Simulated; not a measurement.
S II, 15 electrons, occupied as [Ne] 3s2 3p3 (the NIST ground configuration). Calculated with a radial shooting solver on a logarithmic mesh with Libxc functionals: non-relativistic Kohn-Sham, exchange-only B88, spin-polarised, spherical densities, point nucleus; open shells are filled with parallel spins first.

Normalised radial functions P(r) = r R(r), r in bohr:

```
   r/bohr * 2s down, o 3p down (the largest magnitude, 1.5, reaches the edge; | marks zero, & curves that meet)
 0.009358                             o    *
  0.01199                             o     *
  0.01537                             o      *
  0.01954                             o        *
  0.02503                             o         *
  0.03182                             |o         *
  0.04078                             |o          *
  0.05184                             |o           *
  0.06644                             | o         *
  0.08446                             | o       *
   0.1082                             |  o *
   0.1376                            *|   o
   0.1763                    *        |    o
   0.2241            *                |     o
   0.2872     *                       |     o
   0.3681  *                          |    o
   0.4679   *                         |  o
   0.5996        *                   o|
   0.7622               *        o    |
   0.9768                    o *      |
    1.242                 o        *  |
    1.591               o            *|
    2.023                 o           *
    2.592                    o        *
    3.295                       o     *
    4.223                          o  *
    5.368                            o*
    6.879                             &
```

2s down: eigenvalue -220.22 eV, 1 radial node at r = 0.133 bohr, <r> = 0.481 bohr, 90 % of the charge inside 0.754 bohr. 3p down (empty): eigenvalue -13.278 eV, 1 radial node at r = 0.576 bohr, <r> = 1.97 bohr, 90 % of the charge inside 3.11 bohr.

The calculation behind this took 0.12 s of wall time on one thread (processor not recorded).
